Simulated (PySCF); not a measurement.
**Radial density of Po³⁹⁺ (polonium, charge +39)**

UHF, [Kr] 4d9, 2D determinant. Computed with PySCF 2.14 in an even-tempered Gaussian basis (18 s from 3.9 bohr⁻², ratio 2.5; 12 p from 5.1 bohr⁻², ratio 2.5; 9 d from 5.1 bohr⁻², ratio 2.5; 4 f from 26 bohr⁻², ratio 2.7; 3 g from 40 bohr⁻², ratio 2.7), with the non-relativistic Hamiltonian (point nucleus).

| r (bohr) | 4πr²ρ (e/bohr) | 4πr²(ρα − ρβ) |
| --- | --- | --- |
| 0.000269 | 0.3705 | 0.0000 |
| 0.000452 | 1.016 | 0.0000 |
| 0.000761 | 2.730 | 0.0000 |
| 0.00128 | 7.080 | 0.0000 |
| 0.00215 | 17.30 | 0.0000 |
| 0.00362 | 38.28 | -0.0001 |
| 0.00609 | 71.80 | -0.0002 |
| 0.0102 | 103.3 | 0.0000 |
| 0.0172 | 105.3 | 0.0036 |
| 0.0290 | 106.0 | 0.0446 |
| 0.0488 | 150.6 | 0.3471 |
| 0.0820 | 132.6 | 1.2445 |
| 0.138 | 141.3 | 0.7679 |
| 0.232 | 65.17 | 0.9023 |
| 0.390 | 62.62 | 3.4222 |
| 0.656 | 4.693 | 0.2484 |
| 1.10 | 0.009740 | 0.0006 |

A non-relativistic calculation at this Z misses sizeable relativistic shifts. Spin-orbit coupling, absent here, splits the open shell strongly.
